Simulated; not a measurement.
The numbers below are computed, except where a source is named.
Dispersion coefficients C6 (hartree bohr^6) between ground-configuration atoms and ions, from the Casimir-Polder integral (3/pi) of alpha_A(iw) alpha_B(iw). Level of theory: non-relativistic Kohn-Sham, LB94 model potential, spin-unpolarised, spherical densities, point nucleus (a radial shooting solver on a logarithmic mesh with Libxc functionals). Response by self-consistent Sternheimer equations with the Hartree and adiabatic LDA kernel. For heavy and open-shell atoms this level of theory can miss by tens of per cent.

C6,Kr,Rh,Ga+,Ca,Sr,Cr,Cu
Kr,130.7,,,,,,
Rh,201.9,344.9,,,,,
Ga+,95.52,154.9,71.72,,,,
Ca,352.6,679.2,286.6,1507,,,
Sr,421.7,813.3,342.6,1809,2173,,
Cr,199.9,360.4,157.5,750.6,899.4,386.6,
Cu,135.2,232.1,104.2,458.6,548.8,243.1,156.4

Static polarisabilities (bohr^3): Kr ([Kr]) 16.97, Rh ([Kr] 4d8 5s1) 43.22, Ga+ ([Ar] 3d10 4s2) 15.24, Ca ([Ar] 4s2) 123.1, Sr ([Kr] 5s2) 151.9, Cr ([Ar] 3d5 4s1) 53.11, Cu ([Ar] 3d10 4s1) 28.52. The combination rule 2 Ca Cb / ((alpha_b/alpha_a) Ca + (alpha_a/alpha_b) Cb) gives 189.8 for Cr-Kr, against 199.9 from the integral.

Cost: 7 timed runs behind this took 0.49 to 1.2 s of wall time each (median 0.65 s), on one thread (processor not recorded).
